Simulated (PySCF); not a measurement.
## No(100+): ionisation energy

No(100+) 1s2 (1S) → No(101+) 1s1 (2S), as a difference of total energies. Calculation: PySCF 2.14, in an uncontracted even-tempered set (16 s from 410 bohr⁻², ratio 2.2; 7 p from 620 bohr⁻², ratio 2.4; 4 d from 1900 bohr⁻², ratio 2.4; 3 f from 2800 bohr⁻², ratio 2.4; 3 g from 4200 bohr⁻², ratio 2.4); scalar relativity by spin-free X2C-1e. Correlated levels: nothing frozen; virtual orbitals above 40 to 60 times the deepest correlated orbital energy dropped. The calculations carry no spin-orbit coupling.

```
                 method  ionisation energy (eV)  difference from reference (eV)
                    UHF                166630.3                          +580.3
                    LDA                166495.5                          +445.5
                    PBE                166688.3                          +638.3
                   PBE0                166673.9                          +623.9
                 r2SCAN                166674.0                          +624.0
                   BLYP                166703.0                          +653.0
    MP2 (all electrons)                166633.6                          +583.6
SCS-MP2 (all electrons)                166634.3                          +584.3
```

Reference: 166050 ± 7 eV (theoretical estimate listed by NIST; NIST Atomic Spectra Database, ionization energies).

For this ion Breit and QED terms and the two-electron picture change, all absent here, outweigh the differences among the correlated methods.
